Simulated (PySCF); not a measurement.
**Radial density of Fm(71+) (fermium, charge +71)**

BP86, [Ar] 3d10 4s1, 2S determinant. All numbers are calculated (PySCF 2.14, no relativity, point nucleus, in an even-tempered Gaussian basis (17 s from 13 bohr⁻², ratio 2.5; 11 p from 17 bohr⁻², ratio 2.5; 7 d from 30 bohr⁻², ratio 2.5; 4 f from 73 bohr⁻², ratio 2.7; 4 g from 110 bohr⁻², ratio 2.7)).

| r (bohr) | 4πr²ρ (e/bohr) | 4πr²(ρα − ρβ) |
| --- | --- | --- |
| 0.000233 | 0.4702 | 0.0021 |
| 0.000392 | 1.289 | 0.0058 |
| 0.000659 | 3.456 | 0.0154 |
| 0.00111 | 8.937 | 0.0398 |
| 0.00186 | 21.74 | 0.0961 |
| 0.00314 | 47.72 | 0.2064 |
| 0.00527 | 88.35 | 0.3561 |
| 0.00887 | 124.6 | 0.3877 |
| 0.0149 | 124.3 | 0.0998 |
| 0.0251 | 127.4 | 0.1938 |
| 0.0422 | 179.1 | 1.0445 |
| 0.0710 | 149.0 | -0.0121 |
| 0.119 | 157.1 | 2.1305 |
| 0.201 | 51.68 | 0.8113 |
| 0.338 | 5.026 | 4.2832 |
| 0.568 | 0.07449 | 0.0744 |

A non-relativistic calculation at this Z misses sizeable relativistic shifts. Spin-orbit coupling, which splits the p, d and f shells strongly at this Z, is absent.

Problem. Where is the radial spin density 4πr²(ρα − ρβ) most negative, and why is it negative at all?

Solution. Around r = 0.0710 bohr, down to -0.0121 e/bohr: exchange with the open shell polarises the paired shells in an unrestricted calculation.
